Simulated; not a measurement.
Consider the hydrogenolysis of a B–N bond: `BCBN` + H₂ → `BCB` + NH₃.

Computed with an electronic-structure code on PBE0-D4/def2-TZVP structures; ΔE is electronic, products minus reactants. CCSD(T)/CBS adds triple-zeta CCSD(T) − MP2 to the extrapolated MP2 energy (def2 sets, frozen cores). This one scheme is used for every species. DFT in def2-TZVPP. Each species was taken in one conformer, which may not be the lowest.

| species | BHLYP energy (Eh) |
| --- | --- |
| `BCBN` | -146.77266 |
| H₂ | -1.17003 |
| `BCB` | -91.35164 |
| NH₃ | -56.54749 |

(1) Work out ΔE.

Largest T1 diagnostic among the species: 0.012.

Results:

(1) ΔE = (-91.35164) + (-56.54749) − (-146.77266) − (-1.17003) = 0.04356 Eh = +114.4 kJ/mol. CCSD(T)/CBS gives +120.8 kJ/mol.

The D4 term adds +6.5 kJ/mol with B3LYP and +3.6 kJ/mol with PBE0; it sums over pairs of atoms, weighted by their polarisabilities, and B3LYP, whose exchange is more repulsive, gets the larger term. At CCSD(T), def2-SVP lies +17.3 kJ/mol from the extrapolated value and def2-TZVPP +1.0 kJ/mol.

B3LYP here is the variant with VWN-RPA as its local correlation; programs differ in this.

Wall times of runs on species here (2 to 11 atoms): CCSD(T)/def2-SVP single point (4 runs), 0.1 to 3.8 s each; PBE0-D4/def2-TZVP vibrational analysis (4 runs), 0.15 s to 2.4 min each. They ran on 2 threads of AMD EPYC 7R13 or Arm Neoverse V1 (where recorded). Some hosts were shared, and the program was a development build.
